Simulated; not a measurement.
`F[SiH2]C[SiH](F)F` + H₂O → `O[SiH2]F` + `C[SiH](F)F` at 500 K and 1 bar (formal hydrolysis of the Si–C bond).

Calculated with an electronic-structure code (gas phase, PBE0-D4/def2-TZVP geometries, no zero-point term in ΔE). CCSD(T)/CBS is the MP2 limit (def2-TZVPP, def2-QZVPP) plus CCSD(T) − MP2 in def2-TZVPP, frozen cores. This one scheme is used for every species. One conformer a species, not always the lowest.

| species | CCSD(T)/CBS energy (Eh) | H − E (kJ/mol) | S (J/(mol·K)) |
| --- | --- | --- | --- |
| `F[SiH2]C[SiH](F)F` | -918.82142 | 217.4 | 466.1 |
| H₂O | -76.37941 | 73.2 | 206.3 |
| `O[SiH2]F` | -465.96250 | 118.7 | 315.1 |
| `C[SiH](F)F` | -529.27654 | 171.3 | 356.1 |

H − E and S are ideal-gas, rigid-rotor, harmonic terms from PBE0-D4/def2-TZVP, for one conformer and one mirror image of each species. 1 Eh = 2625.50 kJ/mol, R = 8.31446 J/(mol·K).

By hand: ΔE, ΔH, ΔS and ΔG.

ΔE = (-465.96250) + (-529.27654) − (-918.82142) − (-76.37941) = -0.03821 Eh = -100.3 kJ/mol. Δ(H − E) = 118.7 + 171.3 − 217.4 − 73.2 = -0.6, so ΔH = -100.9 kJ/mol. ΔS = 315.1 + 356.1 − 466.1 − 206.3 = -1.2 J/(mol·K). ΔG = -100.9 − 500 × (-1.2)/1000 = -100.3 kJ/mol.

By hand: the equilibrium constant, and the temperature at which ΔG would vanish if ΔH and ΔS stayed fixed.

log₁₀ K = −ΔG/(RT ln 10) = 10.5. ΔG = 0 at ΔH/ΔS = 84083 K, far beyond where these terms or the molecules hold.

The number of gas molecules stays the same, so ΔS is small and ΔH decides. A doubt of 5 kJ/mol in ΔE shifts log₁₀ K by 0.5 here. Other conformers and mirror images would add mixing entropy, several J/(mol·K) or more a flexible species. Modes under 60 cm⁻¹, often nearly free rotors, make the harmonic entropy too high. These are equilibria of isolated gas molecules and say nothing of rates. Largest T1 diagnostic: 0.012 (customary marks: 0.02 for closed shells, 0.045 for open ones).

Wall-clock times of runs on species here (3 to 11 atoms): CCSD(T)/def2-QZVPP single point, 1.4 s on 2 threads; MP2/def2-QZVPP single point (3 runs), 7.5 to 20 s each on 2 to 4 threads; CCSD(T)/def2-TZVPP single point (4 runs), 0.3 s to 3 min each on 2 to 4 threads, plus one NVIDIA H100 GPU for one of the runs; PBE0-D4/def2-TZVP vibrational analysis (4 runs), 0.8 s to 2.6 min each on 2 to 4 threads. They ran on AMD EPYC 7R13 or Intel Xeon at 2.6 GHz (where recorded). Some hosts and some GPUs were shared, so the times are rough. The program was a development build.
